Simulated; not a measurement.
`BC/C(C)=C\F` + `CCN` → `BNCC` + `CC(C)=CF`  (ligand exchange at a B–C bond)

Isolated molecules relaxed with PBE0-D4/def2-TZVP; ΔE leaves out vibrations. CCSD(T)/CBS is the MP2 limit (def2-TZVPP, def2-QZVPP) plus CCSD(T) − MP2 in def2-TZVPP, frozen cores. Functionals use def2-TZVPP. B3LYP here is the variant with VWN-RPA as its local correlation; programs differ in this. One conformer a species, not always the lowest.

`BC/C(C)=C\F`:

```xyz
14

B    -0.554   -1.068    1.082
C    -0.934   -0.864   -0.423
C    -0.018    0.317   -0.290
C     1.388    0.206   -0.789
C    -0.399    1.425    0.358
F    -1.655    1.640    0.743
H     0.483   -1.590    1.373
H    -1.290   -0.678    1.936
H    -1.967   -0.590   -0.621
H    -0.550   -1.574   -1.152
H     1.838   -0.735   -0.469
H     1.393    0.219   -1.883
H     2.015    1.026   -0.434
H     0.250    2.268    0.567
```

`CCN`:

Z-matrix (Å, degrees):
```
C
C 1 1.521
H 1 1.094 2 110.9
H 1 1.094 2 111.5 3 120.1
H 1 1.094 2 110.9 3 -119.7
N 2 1.454 1 115.8 3 59.8
H 2 1.095 1 109.6 3 -178.0
H 2 1.095 1 109.6 3 -62.3
H 6 1.013 2 110.3 1 -58.7
H 6 1.013 2 110.3 1 58.7
```

`BNCC`:

Cartesian coordinates in Å:
```
B 1.121 -0.982 -1.347
N 0.773 -0.517 -0.091
C 0.067 0.707 0.223
C -1.271 0.455 0.892
H 1.695 -2.029 -1.438
H 0.839 -0.323 -2.308
H 1.001 -1.072 0.721
H -0.073 1.250 -0.714
H 0.689 1.338 0.868
H -1.147 -0.095 1.829
H -1.771 1.398 1.125
H -1.924 -0.131 0.241
```

`CC(C)=CF`:

Z-matrix (Å, degrees):
```
C
C 1 1.492
H 1 1.095 2 110.5
H 1 1.089 2 112.0 3 -121.0
H 1 1.095 2 110.5 3 117.9
C 2 1.494 1 117.7 3 -59.0
C 2 1.323 1 122.7 3 121.0
H 6 1.091 2 112.0 1 180.0
H 6 1.095 2 110.8 1 -59.2
H 6 1.095 2 110.8 1 59.2
F 7 1.344 2 122.6 1 0.0
H 7 1.084 2 125.2 1 -180.0
```

Is it downhill or uphill in electronic energy at CCSD(T)/CBS, and by how much? (An estimate is asked.)

Computed: Downhill: ΔE = -154.9 kJ/mol.

What do these levels give: r2SCAN-D4, PBE0-D4, B3LYP-D4, ωB97M-V, PBE, HF/def2-TZVPP, SCS-MP2/def2-TZVPP, CCSD(T)/def2-TZVPP, HF/def2-QZVPP, MP2/def2-QZVPP, SCS-MP2/def2-QZVPP, HF/CBS(def2)? (Estimate.)

The program gave: r2SCAN-D4 -149.9, PBE0-D4 -150.2, B3LYP-D4 -163.2, ωB97M-V -153.8, PBE -151.5, HF/def2-TZVPP -176.6, SCS-MP2/def2-TZVPP -156.6, CCSD(T)/def2-TZVPP -155.4, HF/def2-QZVPP -176.6, MP2/def2-QZVPP -149.3, SCS-MP2/def2-QZVPP -156.5, HF/CBS(def2) -176.6 kJ/mol.

Largest T1 diagnostic among the species: 0.012.

In def2-TZVPP, CCSD(T) changes the Hartree–Fock value by +21.2 kJ/mol (the triples alone add +3.9 kJ/mol) and MP2 changes it by +26.9 kJ/mol. The D4 term adds +4.4 kJ/mol with B3LYP and +2.2 kJ/mol with PBE0; it sums over pairs of atoms, weighted by their polarisabilities, and B3LYP, whose exchange is more repulsive, gets the larger term.

Wall-clock times of runs on species here (10 to 14 atoms): PBE0-D4/def2-TZVPP single point (4 runs), 1.2 to 3.5 s each on 2 to 4 threads; r2SCAN-D4/def2-TZVPP single point (4 runs), 2 to 6.5 s each on 2 to 4 threads; B97M-V/def2-TZVPP single point (2 runs), 3.3 to 12 s each on 2 threads; PBE0-D4/def2-TZVP relaxation (4 runs), 7.5 to 54 s each on 2 to 4 threads; MP2/def2-QZVPP single point (4 runs), 8.5 to 40 s each on 2 to 4 threads; CCSD(T)/def2-TZVPP single point (4 runs), 19 s to 17 min each on 2 to 4 threads. They ran on Arm Neoverse V2 or Intel Xeon Platinum 8488C (where recorded). Some hosts were shared with other jobs. The program was a development build.
